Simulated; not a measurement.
Hs, configuration [Rn] 5f14 6d6 7s1.5 7d0.5 (fractional occupations, a model configuration). All-electron calculation, scalar-relativistic Kohn-Sham, LDA (Slater exchange, Perdew-Wang correlation), spin-unpolarised, spherical densities, finite nucleus; Fermi nuclear charge, rms radius 5.97 fm (estimated from 0.836 A^(1/3) + 0.57 fm). Program: a radial shooting solver on a logarithmic mesh with Libxc functionals.

Local quantities along the radius. ELF = 1/(1 + alpha^2) is the electron localisation function; alpha = (tau - tau_W)/tau_unif compares the Pauli kinetic energy density with that of the uniform gas; r v_xc is r times the local exchange-correlation potential (hartree bohr). tau is taken from the large components.

r (bohr)     ELF    alpha   r v_xc
0.0008086  1.000  0.01584  -0.1388
0.001168   1.000  0.02094  -0.1783
0.001688   0.999  0.02961  -0.2261
0.002439   0.998  0.04583  -0.2814
0.003524   0.994  0.08010  -0.3417
0.005091   0.974   0.1637  -0.4010
0.007356   0.865   0.3946  -0.4515
0.01054    0.524   0.9530  -0.4919
0.01523    0.336    1.404  -0.5543
0.02201    0.572   0.8652  -0.6793
0.0318     0.753   0.5727  -0.8195
0.04595    0.525   0.9517  -0.8886
0.06639    0.388    1.255  -0.9841
0.09592    0.692   0.6669   -1.188
0.1386     0.415    1.187   -1.219
0.2002     0.552   0.9007   -1.382
0.2893     0.635   0.7587   -1.465
0.418      0.321    1.455   -1.330
0.604      0.643   0.7445   -1.491
0.8727     0.462    1.078   -1.392
1.261      0.507   0.9867   -1.260
1.822      0.407    1.207   -1.092
2.632      0.350    1.362  -0.9256
3.773      0.201    1.996  -0.7002
5.451      0.007    11.81  -0.4082
7.876      0.001    37.02  -0.3174
11.38      0.008    10.89  -0.4542
16.44      0.015    8.058  -0.5381
23.75      0.004    14.94  -0.4181
34.32      0.000    103.6  -0.1724

On this mesh the ELF has minima near r = 0.015, 0.055, 0.17, 0.42 bohr, which separate the shells, and maxima near 0.032 (0.75), 0.096 (0.69), 0.24 (0.70), 0.60 (0.64), 1.3 (0.51).

Time and hardware: the run behind this took 0.2 s of wall time on one thread (processor not recorded).
